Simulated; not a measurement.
Reactions of CH6B2OS, SMILES `BOCBS`.

Program: an electronic-structure code. Geometries: PBE0-D4/def2-TZVP. ΔE: electronic, gas phase. CBS: MP2 limit from def2 TZ/QZ plus the TZ coupled-cluster correction, frozen cores. This one scheme is used for every species. One conformer a species, not always the lowest.

Q: Order these by ΔE at CCSD(T)/CBS, lowest first. (Best estimate.)
A. `BOCBS` + NH₃ → `BOCN` + `BS`
B. `BOCBS` + NH₃ → `NBS` + `BOC`
C. `BOCBS` + `[AlH2][S][SiH3]` → `[AlH2][S]BS` + `BOC[SiH3]`
D. `BOCBS` + `OB(O)[SiH3]` → `OB(O)BS` + `BOC[SiH3]`
E. `BOCBS` + `[AlH2][SH]` → `[AlH2][S]BS` + `BOC`
F. `BOCBS` + CH₃SH → `CSBS` + `BOC`

A: B (-107.3 kJ/mol), F (-77.9 kJ/mol), E (-55.8 kJ/mol), D (+1.8 kJ/mol), C (+24.2 kJ/mol), A (+45.0 kJ/mol).

Largest T1 diagnostic: 0.015, for `OB(O)BS`.

Wall-clock times of runs on species here: PBE0-D4/def2-TZVP vibrational analysis (13 runs), 7.5 s to 3.9 min each. They ran on 2 to 4 threads of various AMD EPYC, Arm Neoverse and Intel Xeon processors (where recorded). Some shared hosts; development build.
